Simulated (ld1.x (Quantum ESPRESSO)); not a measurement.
Cutoff test, iron, TM semilocal

Fe, norm-conserving Troullier–Martins (semilocal form), made with ld1.x (Quantum ESPRESSO) 7.5 (BLYP, scalar-relativistic). Core [Ar], reference 3d6 4s1 4p0 (charge +1). Waves: 4p (bound, empty): rc 2.36 bohr; 3d (bound): rc 1.15 bohr; 4s (bound): rc 2.05 bohr. Local part: the s channel. Core correction: none.

The pseudo-atom Hamiltonian at the reference potential is diagonalised in spherical Bessel functions j_l(qr) that vanish at 20 bohr, with q² up to the cutoff. All-electron valence levels (Ry): 4p -0.5445, 3d -1.1693, 4s -0.9123.

How do the lowest levels (Ry) of each channel move with the cutoff, and are there ghosts?

```csv
cutoff (Ry),p #1,p #2,d #1,d #2,s #1,Σ f·Δε (mRy)
8,-0.5435,-0.1679,-0.2477,-0.0912,-0.9079,5535.7
18,-0.5444,-0.1682,-0.2805,-0.1033,-0.9111,5335.3
30,-0.5445,-0.1682,-0.3217,-0.1158,-0.9121,5087.2
50,-0.5445,-0.1682,-0.5138,-0.1500,-0.9122,3934.8
80,-0.5445,-0.1682,-0.9108,-0.1776,-0.9123,1552.3
120,-0.5445,-0.1682,-1.1462,-0.1860,-0.9123,140.0
180,-0.5445,-0.1682,-1.1694,-0.1868,-0.9123,1.1
300,-0.5445,-0.1682,-1.1695,-0.1868,-0.9123,0.2
400,-0.5445,-0.1682,-1.1696,-0.1868,-0.9123,0.0
```

Result: no extra level below or beside the all-electron valence levels (p, d, s tested); the semilocal form is local in each channel, so this says nothing of the separable form that plane-wave codes build from it; 10 mRy is reached at 160 Ry and 1 mRy at 230 Ry.

Its largest configuration-test error is -503 meV.

The calculation behind this needed 2.7 s of wall time on one thread (processor not recorded).
